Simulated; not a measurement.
Geometry optimisation, DFT PBE-D3(BJ), scalar-relativistic, plane waves, PAW.

The input (input.yaml):

```yaml
crystal:
  lattice:
    - [7.67918, 0.0, 0.0]
    - [0.0, 15.358359, 0.0]
    - [0.0, 0.0, 17.2555]
  atoms:
    - { symbol: H, position: [0.40939201, 0.0, 0.05795254] }
    - { symbol: H, position: [0.09060797, 0.0, 0.05795254] }
    - { symbol: H, position: [0.90939198, 0.0, 0.05795254] }
    - { symbol: H, position: [0.59060795, 0.0, 0.05795254] }
    - { symbol: H, position: [0.40939201, 0.25, 0.05795254] }
    - { symbol: H, position: [0.09060797, 0.25, 0.05795254] }
    - { symbol: H, position: [0.90939198, 0.25, 0.05795254] }
    - { symbol: H, position: [0.59060795, 0.25, 0.05795254] }
    - { symbol: H, position: [0.40939201, 0.50000001, 0.05795254] }
    - { symbol: H, position: [0.09060797, 0.50000001, 0.05795254] }
    - { symbol: H, position: [0.90939198, 0.50000001, 0.05795254] }
    - { symbol: H, position: [0.59060795, 0.50000001, 0.05795254] }
    - { symbol: H, position: [0.40939201, 0.75000001, 0.05795254] }
    - { symbol: H, position: [0.09060797, 0.75000001, 0.05795254] }
    - { symbol: H, position: [0.90939198, 0.75000001, 0.05795254] }
    - { symbol: H, position: [0.59060795, 0.75000001, 0.05795254] }
    - { symbol: Si, position: [0.24999999, 0.0, 0.10811046] }
    - { symbol: Si, position: [0.74999997, 0.0, 0.10811046] }
    - { symbol: Si, position: [0.24999999, 0.25, 0.10811046] }
    - { symbol: Si, position: [0.74999997, 0.25, 0.10811046] }
    - { symbol: Si, position: [0.24999999, 0.50000001, 0.10811046] }
    - { symbol: Si, position: [0.74999997, 0.50000001, 0.10811046] }
    - { symbol: Si, position: [0.24999999, 0.75000001, 0.10811046] }
    - { symbol: Si, position: [0.74999997, 0.75000001, 0.10811046] }
    - { symbol: Si, position: [0.24999999, 0.125, 0.18678103] }
    - { symbol: Si, position: [0.74999997, 0.125, 0.18678103] }
    - { symbol: Si, position: [0.24999999, 0.37500001, 0.18678103] }
    - { symbol: Si, position: [0.74999997, 0.37500001, 0.18678103] }
    - { symbol: Si, position: [0.24999999, 0.62500001, 0.18678103] }
    - { symbol: Si, position: [0.74999997, 0.62500001, 0.18678103] }
    - { symbol: Si, position: [0.24999999, 0.87500002, 0.18678103] }
    - { symbol: Si, position: [0.74999997, 0.87500002, 0.18678103] }
    - { symbol: Si, position: [0.0, 0.125, 0.2654516] }
    - { symbol: Si, position: [0.49999998, 0.125, 0.2654516] }
    - { symbol: Si, position: [0.0, 0.37500001, 0.2654516] }
    - { symbol: Si, position: [0.49999998, 0.37500001, 0.2654516] }
    - { symbol: Si, position: [0.0, 0.62500001, 0.2654516] }
    - { symbol: Si, position: [0.49999998, 0.62500001, 0.2654516] }
    - { symbol: Si, position: [0.0, 0.87500002, 0.2654516] }
    - { symbol: Si, position: [0.49999998, 0.87500002, 0.2654516] }
    - { symbol: Si, position: [0.0, 0.0, 0.34412216] }
    - { symbol: Si, position: [0.49999998, 0.0, 0.34412216] }
    - { symbol: Si, position: [0.0, 0.25, 0.34412216] }
    - { symbol: Si, position: [0.49999998, 0.25, 0.34412216] }
    - { symbol: Si, position: [0.0, 0.50000001, 0.34412216] }
    - { symbol: Si, position: [0.49999998, 0.50000001, 0.34412216] }
    - { symbol: Si, position: [0.0, 0.75000001, 0.34412216] }
    - { symbol: Si, position: [0.49999998, 0.75000001, 0.34412216] }
    - { symbol: Si, position: [0.24999999, 0.04845345, 0.42047463] }
    - { symbol: Si, position: [0.74999997, 0.04845345, 0.42047463] }
    - { symbol: Si, position: [0.24999999, 0.20154656, 0.39961172] }
    - { symbol: Si, position: [0.74999997, 0.20154656, 0.39961172] }
    - { symbol: Si, position: [0.24999999, 0.54845346, 0.42047463] }
    - { symbol: Si, position: [0.74999997, 0.54845346, 0.42047463] }
    - { symbol: Si, position: [0.24999999, 0.70154657, 0.39961172] }
    - { symbol: Si, position: [0.74999997, 0.70154657, 0.39961172] }
    - { symbol: Ge, position: [0.49999998, 0.37500001, 0.42511083] }
    - { symbol: H, position: [0.49999998, 0.20154656, 0.41641795] }
    - { symbol: H, position: [0.52419892, 0.28192348, 0.46622758] }
    - { symbol: H, position: [0.64908906, 0.43203287, 0.46622758] }
    - { symbol: H, position: [0.49999998, 0.37500001, 0.52536872] }
basis:
  ecutwfc: 420.0
kpoints:
  mp_grid: { grid: [2, 1, 1] }
hamiltonian:
  xc: pbe
  dispersion: d3bj
  pseudopotentials: { kind: paw, paw: { folder: soft_1 } }
scf:
  occupations: { method: fermi_dirac, width: 0.02 }
  lower_state_search: "off"
relax:
  f_tol: 0.03
  max_steps: 60
  adjacent_minimum: "off"
  constraints:
    - { sites: [0, 1, 2, 3, 4, 5, 6, 7, 8, 9, 10, 11, 12, 13, 14, 15, 16, 17, 18, 19, 20, 21, 22, 23] }
output:
  write_density: true
  write_potential: true
  elf: true
  volumetric_format: npy
```

Command:

```bash
$ dft run input.yaml --threads 4 --pin off --max-ram 10240MiB --backend cpu --events-out ev --progress --plain --runs-dir out
```

Q: Where does it end, and by what steps?

A: The run converged. The force dipped under the threshold on the way, but the program's further checks kept it going. Limits of this set-up: thin slab, slab without dipole correction, a typed lattice constant that wasn't relaxed here. After 36 steps the energy has fallen by 7.779 eV; H61 moved furthest, 2.36 Å. Parted: Si44–Si51 (2.27 → 3.00 Å), Si44–Ge57 (2.37 → 4.16 Å), Ge57–H59 (1.61 → 4.09 Å), Ge57–H60 (1.61 → 3.10 Å). Joined: Si51–H58 (1.94 → 1.64 Å), Si52–H59 (2.42 → 1.50 Å), Si53–Ge57 (3.28 → 2.36 Å), Si54–H60 (2.10 → 1.49 Å).

| step | energy less start (eV) | largest force component (eV/Å) | accepted |
| --- | --- | --- | --- |
| 0 | 0.0000 | 4.088 | yes |
| 2 | -3.4321 | 1.327 | yes |
| 4 | -4.6452 | 0.854 | yes |
| 6 | -5.4331 | 0.632 | yes |
| 8 | -6.3070 | 0.783 | yes |
| 10 | -6.8506 | 0.301 | yes |
| 12 | -7.0756 | 0.450 | yes |
| 14 | -7.1442 | 0.093 | yes |
| 16 | -7.1639 | 0.186 | yes |
| 18 | -7.2126 | 0.184 | yes |
| 20 | -7.3832 | 0.330 | yes |
| 22 | -7.5093 | 0.428 | yes |
| 24 | -7.6226 | 0.377 | yes |
| 26 | -7.6873 | 0.224 | yes |
| 28 | -7.7248 | 0.104 | yes |
| 30 | -7.7556 | 0.146 | yes |
| 32 | -7.7714 | 0.224 | yes |
| 34 | -7.7785 | 0.030 | yes |
| 36 | -7.7792 | 0.027 | yes |

```xyz
61
Lattice="7.6792 0.0000 0.0000 0.0000 15.3584 0.0000 0.0000 0.0000 17.2555" Properties=species:S:1:pos:R:3
H 3.144 0.000 1.000
H 0.696 0.000 1.000
H 6.983 0.000 1.000
H 4.535 0.000 1.000
H 3.144 3.840 1.000
H 0.696 3.840 1.000
H 6.983 3.840 1.000
H 4.535 3.840 1.000
H 3.144 7.679 1.000
H 0.696 7.679 1.000
H 6.983 7.679 1.000
H 4.535 7.679 1.000
H 3.144 11.519 1.000
H 0.696 11.519 1.000
H 6.983 11.519 1.000
H 4.535 11.519 1.000
Si 1.920 0.000 1.865
Si 5.759 0.000 1.865
Si 1.920 3.840 1.865
Si 5.759 3.840 1.865
Si 1.920 7.679 1.865
Si 5.759 7.679 1.865
Si 1.920 11.519 1.865
Si 5.759 11.519 1.865
Si 1.891 1.921 3.143
Si 5.741 1.919 3.154
Si 1.937 5.754 3.250
Si 5.789 5.754 3.250
Si 1.931 9.600 3.182
Si 5.717 9.598 3.186
Si 1.927 13.450 3.270
Si 5.755 13.444 3.251
Si -0.015 1.936 4.453
Si 3.797 1.898 4.456
Si 0.030 5.724 4.651
Si 3.866 5.774 4.631
Si -0.016 9.618 4.428
Si 3.815 9.570 4.568
Si -0.008 13.525 4.637
Si 3.852 13.501 4.663
Si -0.157 0.120 5.976
Si 3.999 0.112 5.991
Si 0.056 3.730 5.931
Si 4.030 3.752 5.832
Si 0.021 7.767 5.807
Si 3.859 7.686 6.009
Si -0.034 11.519 5.857
Si 3.885 11.506 5.939
Si 1.924 0.930 6.647
Si 5.770 0.609 7.535
Si 1.670 3.118 7.578
Si 5.838 3.036 7.143
Si 1.775 8.408 7.155
Si 5.855 8.339 7.081
Si 1.896 10.707 6.783
Si 5.797 10.712 6.950
Ge 3.104 6.897 8.388
H 3.020 3.939 7.130
H 5.747 3.775 8.451
H 6.046 7.871 8.486
H 3.786 8.122 9.150
```

Whether the end is a true minimum wasn't checked by a vibrational analysis.

Run time: 7.5 min on 4 threads of Arm Neoverse V1 (shared host), peak memory 3.5 GiB.
